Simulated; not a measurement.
A single point on CH7BClNSi, SMILES `BC[SiH](N)Cl`.

```yaml
crystal:
  periodic: [false, false, false]
  atoms:
    - {symbol: B, position_ang: [-0.542738, 1.803120, 0.875093]}
    - {symbol: C, position_ang: [-0.734142, 0.290039, 0.656492]}
    - {symbol: Si, position_ang: [0.682244, -0.375445, -0.365729]}
    - {symbol: N, position_ang: [0.376492, -2.002444, -0.765097]}
    - {symbol: Cl, position_ang: [0.903627, 0.868106, -2.016513]}
    - {symbol: H, position_ang: [0.222779, 2.196090, 1.709055]}
    - {symbol: H, position_ang: [-1.117860, 2.604922, 0.200486]}
    - {symbol: H, position_ang: [-1.650063, 0.024383, 0.118880]}
    - {symbol: H, position_ang: [-0.653941, -0.298836, 1.577739]}
    - {symbol: H, position_ang: [1.981364, -0.322509, 0.337701]}
    - {symbol: H, position_ang: [1.121612, -2.568912, -1.139301]}
    - {symbol: H, position_ang: [-0.512476, -2.273815, -1.154606]}
basis:
  gaussian: {orbitals: def2-QZVPP}
correlation: {method: mp2}
```

```sh
$ dft run in.yaml --threads 4 --pin off --events-out ev --progress --plain --max-ram 10444MiB
```

Shortened log:

```
Functional definition: HF
3067 factors; integrals over basis functions are off by at most 7.2e-4 eV
mean field evaluation 1: about -23661.0960 eV, gradient 4.4e1 eV
mean field evaluation 2: about -23661.2270 eV, gradient 4.4e1 eV
mean field evaluation 4: about -23665.6594 eV, gradient 3.9e0 eV
mean field evaluation 8: about -23665.7215 eV, gradient 2.5e-1 eV
mean field -23665.72187113 eV, -869.6992375615 hartree, gradient 2.3e-6 eV, S^2 0.000000; 0 other end points of the search recorded, 0 dependent functions left out
13 core orbitals not correlated: weight in the atoms' cores, before any rotation towards them, 1.000 or more for the frozen orbitals, at most 0.000 for the correlated occupied ones
reference -23665.72187113 eV, -869.6992375615 hartree; 15, 15 occupied and 493, 493 virtual orbitals, 3067 factors
second order -23.50066924 eV of doubles, -0.00000000 eV of singles
Total energy: -23689.22254037 eV, -870.5628712269 hartree
```

Hardware: 4 threads of an Arm Neoverse V2 on a shared host. Wall time 22 s, peak host memory 3.6 GiB.
